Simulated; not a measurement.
Breaking the Sn1–H2 bond in H2Sn (SMILES [SnH2]) (multiplicity 1 held, fragments rigid). Energies count from the point at 1.780 Å.
Geometry at that point (charge 0, multiplicity 1):
```xyz
3

Sn     0.00659    -0.00056     0.04773
H     -0.17502    -1.25086    -1.20678
H     -0.15443     1.27894    -1.17987
```

Restricted levels (R-, RO-) in cc, def2 and unpolarised 6-31G sets keep to the state of the molecule at rest. Active spaces are followed from a long bond inwards. Curves can end on different states.

Cores are frozen in the correlated methods. Filled d and f shells under p-block atoms count as core.

Codes used: unnamed code (Gaussian orbitals). Values without a source in brackets are computed. In def2 rows elements past Kr take small-core potentials, without spin–orbit coupling.

R-PBE/def2-TZVPP gives 367.5 kJ/mol for the energy at R = 5.697 Å.

Predict the shift from PBE, with its sign, for: R-r2SCAN/def2-TZVPP, R-wB97X-V/def2-TZVPP, R-MP2/def2-TZVPP, R-CCSD(T)/def2-TZVPP, SC-NEVPT2 on CASSCF(2,2)/def2-TZVPP, FIC-MRCISD+Q on CASSCF(2,2)/def2-TZVPP.

R-r2SCAN/def2-TZVPP 32.6; R-wB97X-V/def2-TZVPP 165.4; R-MP2/def2-TZVPP 27.4; R-CCSD(T)/def2-TZVPP -157.4; SC-NEVPT2 on CASSCF(2,2)/def2-TZVPP -109.3; FIC-MRCISD+Q on CASSCF(2,2)/def2-TZVPP -93.3 kJ/mol. 3 of 6 lie above PBE; the widest gap is to R-wB97X-V/def2-TZVPP. At this long bond R-CCSD(T) falls well below both multireference values, which is a failure of coupled cluster with perturbative triples on a closed-shell reference and not the bond's true energy.

Doubts at one or more of the structures used: a restricted determinant that unrestricted orbitals would lower (R-PBE/def2-TZVPP, R-r2SCAN/def2-TZVPP, R-wB97X-V/def2-TZVPP, R-MP2/def2-TZVPP, R-CCSD(T)/def2-TZVPP); other coupled-cluster roots lie near (R-CCSD(T)/def2-TZVPP); T1 above 0.05 (R-CCSD(T)/def2-TZVPP).

The program is a first-principles code.
